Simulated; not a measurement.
C7H14O can be A, `C[C@H]1CC[C@@H](O)CC1`, or B, `C[C@H]1CC[C@H](O)CC1`.

Gas-phase electronic energies from the program, PBE0-D4/def2-TZVP geometries. CCSD(T)/CBS adds triple-zeta CCSD(T) − MP2 to the extrapolated MP2 energy (def2 sets, frozen cores). DFT in def2-TZVPP. B3LYP here is the variant with VWN-RPA as its local correlation; programs differ in this. One conformer a species, not always the lowest.

A:

```xyz
22

C     0.521   -1.725   -1.724
C     0.634   -0.656   -0.653
C     0.013    0.662   -1.105
C     0.105    1.738   -0.032
C    -0.514    1.286    1.285
O    -1.929    1.208    1.199
C     0.095   -0.035    1.739
C     0.003   -1.106    0.661
H     0.991   -2.659   -1.406
H    -0.529   -1.941   -1.947
H     0.998   -1.408   -2.655
H     1.700   -0.469   -0.460
H    -1.039    0.485   -1.375
H     0.495    1.008   -2.025
H    -0.388    2.658   -0.360
H     1.159    1.983    0.144
H    -0.332    2.047    2.048
H    -2.157    0.549    0.538
H     1.149    0.135    1.989
H    -0.405   -0.362    2.655
H     0.478   -2.029    1.008
H    -1.049   -1.369    0.478
```

B:

```xyz
22

C     0.317   -2.436    0.857
C     0.095   -0.942    0.694
C     1.304   -0.261    0.063
C     1.085    1.233   -0.132
C    -0.165    1.511   -0.950
O    -0.367    2.896   -1.157
C    -1.377    0.845   -0.321
C    -1.156   -0.648   -0.126
H    -0.541   -2.917    1.333
H     1.200   -2.643    1.467
H     0.467   -2.913   -0.117
H    -0.051   -0.504    1.692
H     1.504   -0.729   -0.910
H     2.194   -0.435    0.676
H     1.947    1.697   -0.619
H     0.974    1.717    0.848
H    -0.022    1.100   -1.956
H    -0.497    3.308   -0.298
H    -2.256    1.036   -0.943
H    -1.567    1.318    0.653
H    -1.056   -1.132   -1.106
H    -2.032   -1.100    0.351
```

Task: Which isomer does CCSD(T)/CBS put lower? Give the gap. (Estimate.)

Result: The calculation gave: B, by 0.7 kcal/mol.

Task: Give E(B) − E(A) in kcal/mol with B3LYP, PBE-D4, CCSD/def2-TZVPP, B3LYP-D4, PBE0-D4, BLYP-D4, MP2/def2-TZVPP. (Estimate.)

Result: Computed: B3LYP -1.3, PBE-D4 -0.7, CCSD/def2-TZVPP -0.9, B3LYP-D4 -0.8, PBE0-D4 -0.8, BLYP-D4 -0.6, MP2/def2-TZVPP -0.7. None reverses the order clearly.

Largest T1 diagnostic: 0.010.

In def2-TZVPP, CCSD(T) changes the Hartree–Fock value by +1.0 kcal/mol (the triples alone add +0.1 kcal/mol) and MP2 changes it by +1.0 kcal/mol. Leaving LDA and LC-ωPBE aside and taking each functional with its dispersion term where it has one, the values, not all of them listed here, spread over 0.6 kcal/mol, from B2PLYP to revPBE-D4.

Wall-clock times of runs on species here (22 atoms): PBE0-D4/def2-TZVPP single point (2 runs), 2.1 to 2.4 s each; revPBE-D4/def2-TZVPP single point (2 runs), 2.2 to 2.4 s each; LC-wPBE/def2-TZVPP single point (2 runs), 2.4 to 3.5 s each; B3LYP-D4/def2-TZVPP single point (2 runs), 3 to 3.1 s each; PBE0-D4/def2-TZVP relaxation (2 runs), 10 to 11 s each; CCSD(T)/def2-TZVPP single point (2 runs), 25 s each. They ran on one NVIDIA H100 GPU, with 2 threads of AMD EPYC 7R13. The hosts and some GPUs were shared, and the program was a development build.
